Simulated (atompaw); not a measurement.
Building the PAW (atompaw) potential for Ag (PBE, scalar-relativistic).

Input for atompaw 4.2.0.5:

```
Ag 47
GGA-PBE scalarrelativistic loggrid 1500 logderivrange -10 5 376
5 5 4 0 0 0
5 0 0
5 1 0
0 0 0
c
c
c
v
v
c
c
v
v
c
v
2
1.70 1.30 1.65 1.00
n
n
y
3.15
n
custom rrkj gramschmidtortho besselshape
3 0 vpsmatchnc
1.10
1.20
1.50
1.60
1.70
1.70
PWSCFOUT
UPFDX 0.0125d0 UPFXMIN -7.d0 UPFZMESH 47.d0
END
```

Command:

```bash
atompaw < Ag.input > Ag.log
```

The program printed (summary file):

```
[... start of the log left out ...]
   Valence                  :     -556.62504733801688

 PAW parameters:
       lmax =            2
         rc =    1.7107212042545639
        irc =         1056
   rc_shape =    1.3079018741773365
    rc_vloc =    1.6524706749619704
    rc_core =   0.99992320985957772
   Vloc: VPS match (norm-conservation) with l= 3;e=   0.0000E+00
   Projector type: RRKJ pseudization + Gram-Schmidt ortho.
   Bessel compensation charge shape zeroed at   1.3079E+00

 Number of basis functions     6
 No.   n  nodes  l      Energy         Cp coeff         Occ
  1    4    3    0   -0.7590687E+01  0.1000000E+01  0.2000000E+01
  2    5    4    0   -0.8294928E+00  0.1149409E-01  0.0000000E+00
  3    4    2    1   -0.4911473E+01  0.1000000E+01  0.6000000E+01
  4    5    3    1   -0.4626684E+00 -0.1870953E+00  0.0000000E+00
  5    4    1    2   -0.1149425E+01  0.1000000E+01  0.1000000E+02
  6  999    2    2    0.3150000E+01 -0.2485306E+01  0.0000000E+00

 Eigenvalues of overlap operator (in the basis of projectors):
    1       -3.90424764E+01
    2       -4.55068949E-01
    3        1.38655530E-01
    4        4.73623085E-01
    5        1.82401090E+00
    6        6.05603975E+00

The overlap operator has at least one negative eigenvalue!
It might be not positive definite...
Program is stopping.
This probably means that your projectors are too similar
or that your PAW basis is incomplete.
Advice: try to change your input parameters (f.i. : reference energies).
```

The run stopped because the overlap operator built from these waves and projectors is not positive definite.

The run took about 1.5 s on one core of a shared server CPU.
